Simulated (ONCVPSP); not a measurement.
**Debugging a pseudopotential input (Am, ONCVPSP 4.0.1)**

Command:

```bash
oncvpsp.x < Am.dat > Am.out
```

Input:

```
# ATOM AND REFERENCE CONFIGURATION
# atsym  z   nc   nv     iexc    psfile
  Am 95.00   13    5  -116133      upf
#
#   n    l    f
    1    0    2.00
    2    0    2.00
    2    1    6.00
    3    0    2.00
    3    1    6.00
    3    2   10.00
    4    0    2.00
    4    1    6.00
    4    2   10.00
    4    3   14.00
    5    0    2.00
    5    1    6.00
    5    2   10.00
    5    3    7.00
    6    0    2.00
    6    1    6.00
    6    2    1.00
    7    0   15.00
#
# PSEUDOPOTENTIAL AND OPTIMIZATION
# lmax
    3
#
#   l,   rc,      ep,       ncon, nbas, qcut
    0    2.40    0.00    4    9    4.80
    1    1.60    0.00    4    8    5.20
    2    4.00    0.00    3    7    4.40
    3    1.50    0.00    5    9   12.10
#
# LOCAL POTENTIAL
# lloc, lpopt,  rc(5),   dvloc0
    3    5    1.50    0.00
#
# VANDERBILT-KLEINMAN-BYLANDER PROJECTORs
# l, nproj, debl
    0    2    1.10
    1    2    2.80
    2    1    3.30
    3    0    2.10
#
# MODEL CORE CHARGE
# icmod, fcfact, rcfact
    1    0.45    0.00
#
# LOG DERIVATIVE ANALYSIS
# epsh1, epsh2, depsh
   -3.00    5.00    0.02
#
# OUTPUT GRID
# rlmax, drl
    6.00    0.01
#
# TEST CONFIGURATIONS
# ncnf
    4
# nvcnf
#   n    l    f
    5
    5    3    7.00
    6    0    2.00
    6    1    6.00
    6    2    0.00
    7    0    2.00
#
    5
    5    3    7.00
    6    0    2.00
    6    1    6.00
    6    2    0.00
    7    0    1.00
#
    5
    5    3    7.00
    6    0    2.00
    6    1    6.00
    6    2    0.00
    7    0    0.00
#
    5
    5    3    7.00
    6    0    2.00
    6    1    6.00
    6    2    0.00
    7    0    1.50
#
```

This is an input that runs to its end, with one change: occupation of the last valence shell set to 15.00. The unchanged file is no sound one. Note: ghosts flagged at negative energy: s at -200.7 eV, d at -25.4 eV, p at -15.3 eV; no localised positive-energy state flagged. A true bound ghost makes a file unfit for plane-wave use.

How does the run end?

The program refuses the input: "test_data: reference configuration is negative ion".

```
ONCVPSP  (Optimized Norm-Conservinng Vanderbilt PSeudopotential)
scalar-relativistic version 4.0.1

test_data: reference configuration is negative ion
ERROR: test_data found   1 ERROR; stopping
```
